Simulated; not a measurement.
Species: Fm89+. Configuration: [Ne] 3s1 (the NIST ground configuration).

All-electron calculation, scalar-relativistic Kohn-Sham, PBE, spin-polarised, spherical densities, finite nucleus; open shells are filled with parallel spins first (spin-orbit coupling, left out, can overturn this in heavy ions); Fermi nuclear charge, rms radius 5.89 fm (estimated from 0.836 A^(1/3) + 0.57 fm). Program: a radial shooting solver on a logarithmic mesh with Libxc functionals.

Energy parts (eV):
part                       energy
total                  -614482.78
kinetic                 807187.85
electron-nucleus      -1451090.52
Hartree                  35228.33
exchange-correlation     -5808.44

Orbitals (lengths in bohr, moments of r in powers of bohr; <r^-3> diverges for s and p1/2; r(max) is where P^2 peaks; r(90%) holds 90 % of the orbital's charge):
orbital,occ.,eigenvalue (eV),r(max),r(90%),<r^4>,<r^-3>
1s up,1,-152224.8,0.006917,0.0224,1.234e-07,-
1s down,1,-152217.2,0.006917,0.0224,1.234e-07,-
2s up,1,-36720.85,0.04199,0.0779,0.00001532,-
2s down,1,-36712.76,0.04199,0.0779,0.00001531,-
2p up,3,-31342.19,0.03672,0.0774,0.00001491,70460
2p down,3,-31334.52,0.03672,0.0774,0.00001489,70480
3s up,1,-15024.38,0.1149,0.177,0.0004176,-
3s down,0,-14990.40,0.1149,0.177,0.0004167,-

The highest occupied level is 3s up at -15024.4 eV. The electron density at the nucleus is 1.34e+07 e/bohr^3 (large components only). The spin density at the nucleus is 259056 e/bohr^3 (1s 766, 2s -26, 3s 258316). Summed over all electrons, <r^2> = 0.03959 bohr^2, which gives a Langevin (diamagnetic) susceptibility term of -0.0314 x 10^-6 cm^3/mol. The density falls to 0.001 e/bohr^3 at r = 0.36 bohr. For comparison, the ionisation energy in NIST's Atomic Spectra Database is 15000 eV (theoretical). In exact Kohn-Sham theory the highest level is minus the ionisation energy, but local and semilocal functionals leave it too shallow, through self-interaction and a potential that decays too fast; potentials with the right tail come closer.

The calculation behind this needed 0.1 s on one thread (processor not recorded).
